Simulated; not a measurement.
The promethium ion Pm27+, configuration [Ar] 3d10 4s2 4p4 (the NIST ground configuration).

All-electron calculation, scalar-relativistic Kohn-Sham, BLYP, spin-polarised, spherical densities, point nucleus; open shells are filled with parallel spins first (spin-orbit coupling, left out, can overturn this in heavy ions). Program: a radial shooting solver on a logarithmic mesh with Libxc functionals.

Energy parts (eV):
part                      energy
total                 -263008.91
kinetic                281196.63
electron-nucleus      -607200.58
Hartree                 68339.09
exchange-correlation    -5344.05

Orbitals (lengths in bohr, moments of r in powers of bohr):
orbital,occ.,eigenvalue (eV),<r^2>
1s up,1,-45948.04,0.0007315
1s down,1,-45946.73,0.0007315
2s up,1,-8230.565,0.01153
2s down,1,-8229.838,0.01153
2p up,3,-7449.906,0.009232
2p down,3,-7448.758,0.009232
3s up,1,-2463.616,0.07584
3s down,1,-2462.372,0.07578
3p up,3,-2218.224,0.07542
3p down,3,-2216.814,0.07535
3d up,5,-1887.818,0.06291
3d down,5,-1886.469,0.06283
4s up,1,-1083.304,0.3225
4s down,1,-1076.640,0.3225
4p up,3,-993.2874,0.3421
4p down,1,-986.6527,0.3424
4d up,0,-869.5752,0.3536
4d down,0,-863.2640,0.3540
4f up,0,-740.5572,0.3245
4f down,0,-735.1131,0.3239
5s up,0,-608.1043,0.9810
5s down,0,-605.5782,0.9890
5p up,0,-568.1100,1.055
5p down,0,-565.8526,1.064

The highest occupied level is 4p down at -986.65 eV. Summed over all electrons, <r^2> = 3.326 bohr^2, which gives a Langevin (diamagnetic) susceptibility term of -2.63 x 10^-6 cm^3/mol. For comparison, the ionisation energy in NIST's Atomic Spectra Database is 998 eV (theoretical). In exact Kohn-Sham theory the highest level is minus the ionisation energy, but local and semilocal functionals leave it too shallow, through self-interaction and a potential that decays too fast; potentials with the right tail come closer.

The run behind this took 0.22 s of wall time on one thread (processor not recorded).
